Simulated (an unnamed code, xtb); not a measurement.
## CH5AlBeO2: which of two isomers lies lower

We compare I, `[CH3][AlH][O][Be][OH]`, a singlet, with II, `[BeH][O][Al]([CH3])[OH]`, a singlet. Both are isolated molecules in the gas phase, relaxed with PBE0-D3(BJ)/def2-SVP; the shapes shown needn't be the lowest conformers.

I (Å):

| atom | x (Å) | y (Å) | z (Å) |
| --- | --- | --- | --- |
| C | 0.7615 | 2.0980 | 0.0329 |
| Al | 0.3374 | 0.4773 | -0.9616 |
| Be | -1.9015 | -1.5302 | -0.1623 |
| O | -0.9072 | -0.5643 | -0.4545 |
| O | -2.9006 | -2.4787 | 0.1514 |
| H | 1.7922 | 2.0554 | 0.4256 |
| H | 1.1318 | 0.0601 | -2.2747 |
| H | 0.7187 | 2.9853 | -0.6217 |
| H | -3.2259 | -3.3092 | -0.1840 |
| H | 0.0834 | 2.2682 | 0.8834 |

II (Å):

```xyz
10

C     0.2499   -0.1460    1.2588
Al   -1.6096    0.3270    1.0003
Be   -3.6603   -0.1236    3.3138
O    -2.7801    0.1046    2.2258
O    -2.0797    0.9838   -0.4977
H    -4.4894   -0.3384    4.3383
H     0.3596   -1.2175    1.4931
H     0.8475    0.0704    0.3606
H     0.6885    0.4095    2.1039
H    -2.9698    1.2510   -0.7306
```

Task: Which of the two would you expect CCSD(T)/def2-SVP + ΔMP2/def2-TZVPP electronic energies to favour?

Result: Not settled: CCSD(T)/def2-SVP + ΔMP2/def2-TZVPP gives E(II) − E(I) = −0.083 eV, but this leans on the basis-set step: CCSD(T) alone gives +0.065 eV.

How the difference moves with the method:

```
                             level              geometry  E(II) − E(I) (eV)  departure from the last row (eV)  job, with rough time for the two
                          GFN2-xTB              GFN2-xTB              −0.725                            −0.642                      optimisation
                         HF/STO-3G              GFN2-xTB              +0.712                            +0.795              single point, 0.38 s
                r2SCAN-D4/def2-SVP              GFN2-xTB              +0.219                            +0.302               single point, 3.2 s
              PBE0-D3(BJ)/def2-SVP  PBE0-D3(BJ)/def2-SVP              +0.160                            +0.243             optimisation, 2.6 min
                       HF/def2-SVP  PBE0-D3(BJ)/def2-SVP              +0.093                            +0.176           part of the CCSD(T) run
                      MP2/def2-SVP  PBE0-D3(BJ)/def2-SVP              +0.064                            +0.147           part of the CCSD(T) run
                  CCSD(T)/def2-SVP  PBE0-D3(BJ)/def2-SVP              +0.065                            +0.149                      single point
CCSD(T)/def2-SVP + ΔMP2/def2-TZVPP  PBE0-D3(BJ)/def2-SVP              −0.083                                                  single point, 18 s
```

As drawn, II has 1 Al–O, 1 Be–H in place of 1 Be–O, 1 Al–H.

HF/STO-3G, r2SCAN-D4/def2-SVP, PBE0-D3(BJ)/def2-SVP, HF/def2-SVP, MP2/def2-SVP, CCSD(T)/def2-SVP put the two in the other order. The largest departure from CCSD(T)/def2-SVP + ΔMP2/def2-TZVPP is that of HF/STO-3G, 0.795 eV. The last row adds to CCSD(T) the change of the MP2 difference between the two basis sets, here −0.149 eV, a large step that makes the value less sure.

With harmonic frequencies from PBE0-D3(BJ)/def2-SVP (ideal gas, rigid rotor, one conformer each, 298.15 K, 1 atm): on the last row, ΔE + ΔZPE = −0.072 eV. A mode under 50 cm⁻¹ makes harmonic enthalpies and free energies unreliable, so none is given.

The correlated steps freeze 8 core orbitals; the last core shell of Be is correlated, in a basis made for valence electrons. Programs: unnamed code, xtb 6.7.1; the last row on 2 threads of Arm Neoverse V2 on a shared host.
